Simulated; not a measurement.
Start from `NC(O)(F)[SiH2]O` and change one atom or group to get `NC(O)(O)F`.

PBE0-D4/def2-TZVP geometries, multiplicity 1. Each molecule was computed in one conformer, which needn't be the lowest.

| property | `NC(O)(F)[SiH2]O` |
| --- | --- |
| size of the dipole moment (PBE/def2-TZVPP) / D | 1.17 |
| LUMO energy (PBE0/def2-TZVPP) / eV | -0.04 |
| HOMO–LUMO gap (B3LYP/def2-TZVPP) / eV | 7.03 |
| size of the dipole moment (ωB97M-V/def2-TZVPP) / D | 1.33 |
| HOMO–LUMO gap (ωB97M-V/def2-TZVPP) / eV | 11.50 |
| size of the dipole moment (B3LYP/def2-TZVPP) / D | 1.30 |

Task: Give the same properties after the change, and the shifts. (Best estimate.)

Result: Computed: 
```json
{"property": "size of the dipole moment (PBE/def2-TZVPP) / D", "`NC(O)(O)F`": "1.02", "shift": "-0.15"}
{"property": "LUMO energy (PBE0/def2-TZVPP) / eV", "`NC(O)(O)F`": "0.93", "shift": "0.97"}
{"property": "HOMO–LUMO gap (B3LYP/def2-TZVPP) / eV", "`NC(O)(O)F`": "8.54", "shift": "1.51"}
{"property": "size of the dipole moment (ωB97M-V/def2-TZVPP) / D", "`NC(O)(O)F`": "1.05", "shift": "-0.28"}
{"property": "HOMO–LUMO gap (ωB97M-V/def2-TZVPP) / eV", "`NC(O)(O)F`": "13.06", "shift": "1.56"}
{"property": "size of the dipole moment (B3LYP/def2-TZVPP) / D", "`NC(O)(O)F`": "1.07", "shift": "-0.23"}
```

With PBE0 the HOMO falls by 0.69 eV and the LUMO rises by 0.97 eV, so the gap widens by about 1.66 eV. PBE moves the HOMO by -0.55 eV and ωB97M-V by -0.80 eV. Dipoles are sizes alone; their direction can turn.

B3LYP here is the variant with VWN-RPA as its local correlation; programs differ in this.

Positive LUMOs are unbound, so they and the gaps depend on the basis.

Wall-clock times of runs on species here (9 to 12 atoms): PBE0-D4/def2-TZVPP single point (2 runs), 2.7 to 8 s each on 2 to 4 threads; B97M-V/def2-TZVPP single point, 7.5 s on 2 threads; wB97M-V/def2-TZVPP single point (2 runs), 8.5 to 23 s each on 2 to 4 threads; PBE0-D4/def2-TZVP relaxation (2 runs), 23 s to 1.8 min each on 2 to 4 threads; PBE0-D4/def2-TZVP vibrational analysis, 1.8 min on 2 threads. They ran on AMD EPYC 7B13 or Intel Xeon at 2.5 GHz. The hosts were shared, and the program was a development build.
